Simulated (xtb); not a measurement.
CH4AlO (SMILES [CH3][Al][OH]), doublet, at a GFN2-xTB geometry (such geometries of metal compounds can be far from the true shape) (the spin is typed, not shown lowest), atoms displaced at random by about 0.06 Å a coordinate; xtb with GFN2-xTB.

A correct input:

The xtb input:
```
$ xtb mol.xyz --gfn 2 --chrg 0 --uhf 1 --ohess --json

# file mol.xyz
7

Al     0.48226650    -0.03728588     0.03276647
C     -0.40036734     1.30626397    -1.14004104
H     -1.16505918     2.06956929    -0.60293501
H     -0.73642778     0.93834657    -1.92996021
H      0.46835460     2.04465276    -1.55558661
O     -0.15298336    -1.25714344     0.91491586
H     -0.66975500    -1.94262599     1.50101099
```

It converges to -9.31147 Eh.

Edit:
```diff
-$ xtb mol.xyz --gfn 2 --chrg 0 --uhf 1 --ohess --json
+$ xtb mol.xyz --gfn 2 --chrg 0 --uhf 1 --ohess --charge=0 --json
```

### Question
What happens when this is run?

### Answer
An option is misspelt. The program ignores the option; the run is otherwise unchanged.

Edit:
```diff
-$ xtb mol.xyz --gfn 2 --chrg 0 --uhf 1 --ohess --json
+$ xtb mol.xyz --gfn 3 --chrg 0 --uhf 1 --ohess --json
```

### Question
Predict the outcome of the edited job.

### Answer
--gfn 3 names no method. The program accepts it and gives the same energy as the correct input, -9.31147 Eh, so here the slip does no harm.

Edit:
```diff
-$ xtb mol.xyz --gfn 2 --chrg 0 --uhf 1 --ohess --json
+$ xtb mol.xyz --gfn 2 --chrg 0 --uhf 1 --ohess --alpb dmos --json
```

### Question
Predict the outcome of the edited job.

### Answer
The solvent name is misspelt. The program stops before any SCF cycle: `-1- solv_model_loadInternalParam: solvent: 'dmos' is not parametrized`.
